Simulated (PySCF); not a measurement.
## Identify the compound

Molecular formula: C₃H₇NO₂Si₂. Simulated spectra:

1H NMR (400 MHz, computed): δ 5.40 (s, 2H), 5.22 (s, 2H), 2.43 (s, 3H).

13C{1H} NMR (computed): δ 240.1 (C), 195.0 (C), 28.0 (CH3).

One computed conformer, isolated molecule, relativity neglected, averaged over atoms made equivalent by symmetry, fast rotation or ring inversion. Structure optimised with GFN2-xTB; GIAO PBE0/pcSseg-1 shieldings; PySCF.

δ = σ(ref) − σ, references computed at the same level: 1H and 13C vs TMS.

Task: Choose the structure that fits.
A. N#C[C@@]([SiH3])(C=O)O[SiH3]
B. CC1=N[SiH2]O[SiH2]C1=O
C. C[Si@]([SiH3])(C#N)OC=O
D. CC1=N[Si@@H](O[SiH3])C1=O

Result: B. 

- Rings plus π bonds: 3 (1 ring in the answer).
- 3 carbon signals for 3 carbons: no two carbons are equivalent.
- Carbon types of the structure: 2 × C, 1 × CH3, leaving 4 H on heteroatoms.
- δC 240.1: carbonyl carbon.
- δC 195.0: C=N carbon.
- δC 28.0: methyl carbon; a saturated carbon with 1 carbon neighbour and no heteroatom attached.
- δH 5.22: hydrogen on a silicon bonded to C, O, in a 6-membered ring.
- δH 2.43: hydrogen on a methyl carbon.

The others: CC1=N[Si@@H](O[SiH3])C1=O has carbons computed at 216.8, 210.1, 19.7; N#C[C@@]([SiH3])(C=O)O[SiH3] has carbons computed at 201.4, 118.3, 71.0, with a different DEPT pattern; C[Si@]([SiH3])(C#N)OC=O has carbons computed at 166.9, 125.5, 3.6, with a different DEPT pattern.

Shifts are as computed. Against solution values, carbons near 30 ppm lie about +3 ppm off and those near 130 ppm about +5 ppm. Of 1309 compounds with measured shifts, 239 miss one by over three times the rms of a fit or turn the order of signals round; such compounds aren't used in these exercises. Multiplicities follow the n + 1 count of equivalent neighbours, as no J values were calculated; m marks all less simple cases, F and P coupling included.

Timing: 4 timed runs behind this (PBE0/pcSseg-1 NMR shielding; inputs of 15 atoms) needed 53 to 76 s of wall time each, on one thread of Arm Neoverse N1. The hosts were shared, so the times are rough.
